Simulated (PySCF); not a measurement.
ClHMgSe, SMILES [Cl][Mg][SeH]. Heavy atoms are numbered as in [Mg:1]([Cl:2])[SeH:3]. Hydrogens are named by the atom that carries them.

Geometry: ωB97X-D3(BJ)/def2-TZVP. The values are those of a single conformer.

All values below come from PySCF with CAM-B3LYP/def2-TZVPD.

Mulliken values depend strongly on the basis, most of all with diffuse functions as here. ESP charges are fitted to the potential on shells at 1.4 to 2.0 van der Waals radii. Atomic charges (e), one atom of each kind:

```tsv
atom	meta-Löwdin	IAO	Mulliken	ESP fit
Mg1	?	1.50	0.66	0.75
Cl2	?	-0.81	-0.42	-0.43
Se3 (SeH)	?	-0.74	-0.35	-0.41
H on Se3	?	0.05	0.11	0.09
```

Some entries are withheld; supply them. (The exact figures need the calculation; the answer reports its results.)


- Mg1, meta-Löwdin: 1.42
- Cl2, meta-Löwdin: -0.77
- Se3 (SeH), meta-Löwdin: -0.71
- H on Se3, meta-Löwdin: 0.06
